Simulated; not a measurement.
`N=C(Cl)[SiH2]O` and `N=C(O)Cl` differ in one atom or group.

PBE0-D4/def2-TZVP geometries, multiplicity 1. Each molecule was computed in one conformer, which needn't be the lowest.

| property | `N=C(Cl)[SiH2]O` |
| --- | --- |
| HOMO–LUMO gap (ωB97M-V/def2-TZVPP) / eV | 11.68 |
| LUMO energy (B3LYP/def2-TZVPP) / eV | -1.52 |
| size of the dipole moment (B3LYP/def2-TZVPP) / D | 1.13 |
| zero-point energy (PBE0-D4/def2-TZVP) / kJ/mol | 140.6 |
| HOMO–LUMO gap (PBE/def2-TZVPP) / eV | 4.78 |
| HOMO–LUMO gap (PBE0/def2-TZVPP) / eV | 7.21 |

What does the change do to each property? (An estimate is asked.)

The calculation gave: 
```
                                        property  `N=C(O)Cl`  shift
         HOMO–LUMO gap (ωB97M-V/def2-TZVPP) / eV       13.05   1.37
             LUMO energy (B3LYP/def2-TZVPP) / eV       -0.13   1.39
size of the dipole moment (B3LYP/def2-TZVPP) / D        0.43  -0.70
  zero-point energy (PBE0-D4/def2-TZVP) / kJ/mol        98.1  -42.5
             HOMO–LUMO gap (PBE/def2-TZVPP) / eV        6.08   1.30
            HOMO–LUMO gap (PBE0/def2-TZVPP) / eV        8.62   1.41
```

The zero-point energy changes by -42.5 kJ/mol with -9 modes. Dipoles are sizes alone; their direction can turn.

Positive LUMOs are unbound, so they and the gaps depend on the basis.

B3LYP here is the variant with VWN-RPA as its local correlation; programs differ in this.

Wall-clock times of runs on species here (6 to 9 atoms): PBE0-D4/def2-TZVPP single point (2 runs), 2 to 2.2 s each; B97M-V/def2-TZVPP single point (2 runs), 4.6 to 6 s each; PBE0-D4/def2-TZVP relaxation (2 runs), 20 to 24 s each; PBE0-D4/def2-TZVP vibrational analysis (2 runs), 58 to 90 s each. They ran on 2 to 4 threads of Arm Neoverse V1 or Intel Xeon at 2.8 GHz. The hosts were shared, and the program was a development build.
